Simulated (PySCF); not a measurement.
A calculated (LDA, PySCF 2.14, aug-cc-pwCVTZ-DK3, scalar relativity by spin-free X2C-1e) atom or ion has these occupied shells.

| shell | electrons | orbital energy (eV) | rms radius, mean of both spins (bohr) |
| --- | --- | --- | --- |
| 1s α | 1 | -92744.4 | 0.0175 |
| 1s β | 1 | -92744.3 | 0.0175 |
| 2s α | 1 | -16748.2 | 0.0707 |
| 2s β | 1 | -16748.2 | 0.0707 |
| 2p α | 3 | -14384.0 | 0.0654 |
| 2p β | 3 | -14384.0 | 0.0654 |
| 3s α | 1 | -4073.3 | 0.180 |
| 3s β | 1 | -4073.3 | 0.180 |
| 3p α | 3 | -3395.9 | 0.183 |
| 3p β | 3 | -3395.9 | 0.183 |
| 3d α | 5 | -2686.2 | 0.168 |
| 3d β | 5 | -2686.1 | 0.168 |
| 4s α | 1 | -953.07 | 0.393 |
| 4s β | 1 | -953.02 | 0.393 |
| 4p α | 3 | -729.33 | 0.421 |
| 4p β | 3 | -729.27 | 0.421 |
| 4d α | 5 | -466.26 | 0.445 |
| 4d β | 5 | -466.19 | 0.445 |
| 4f α | 7 | -182.11 | 0.468 |
| 4f β | 7 | -182.04 | 0.468 |
| 5s α | 1 | -179.74 | 0.857 |
| 5s β | 1 | -179.60 | 0.857 |
| 5p α | 3 | -115.32 | 0.975 |
| 5p β | 3 | -115.15 | 0.975 |
| 5d α | 5 | -41.832 | 1.26 |
| 5d β | 5 | -41.423 | 1.26 |
| 6s α | 1 | -25.758 | 2.14 |
| 6s β | 1 | -24.188 | 2.14 |
| 6p α | 3 | -13.920 | 2.76 |

Question: Name the element and its charge.

Answer: Po⁺ (polonium, charge +1), in [Xe] 4f14 5d10 6s2 6p3, high-spin 4S determinant.
